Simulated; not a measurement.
Final energies of [BrGe]+ in kcal/mol relative to the state "singlet", each level at its own relaxed geometry (unnamed code in def2-TZVP; correlated levels with the program's default frozen cores; open shells unrestricted; singlets unrestricted at r2SCANh, unrestricted at CAM-B3LYP, restricted at MP2, restricted at CCSD(T)). A star marks a level that ends at another structure (bonds, symmetry or shape) than CCSD(T). A few starts can't show that the lowest structure is among them.

The multiplicity alone is fixed; the levels may sit in different spatial states of the open shells.

CCSD(T) started from a stationary point reached with r2SCANh/def2-TZVP; MP2 started from a stationary point reached with r2SCANh/def2-TZVP, and so inherits that basin.

The structure taken as zero, at frozen-core CCSD(T)/def2-TZVP:

```xyz
2

Ge     0.0656    -0.0502    -1.0990
Br    -0.0656     0.0502     1.0990
```
Charge +1, spin multiplicity 1.

```
state          ends at CCSD(T) as  r2SCANh  CAM-B3LYP   MP2  CCSD(T)
-------  ------------------------  -------  ---------  ----  -------
singlet  bonds of the start (C∞v)      0.0        0.0   0.0      0.0
triplet  bonds of the start (C∞v)     82.5      73.7*  84.5     83.6
```

* triplet, CAM-B3LYP: same bonds (C∞v); against CCSD(T): Br–Ge 2.71 against 2.30 Å, perhaps another electronic state.
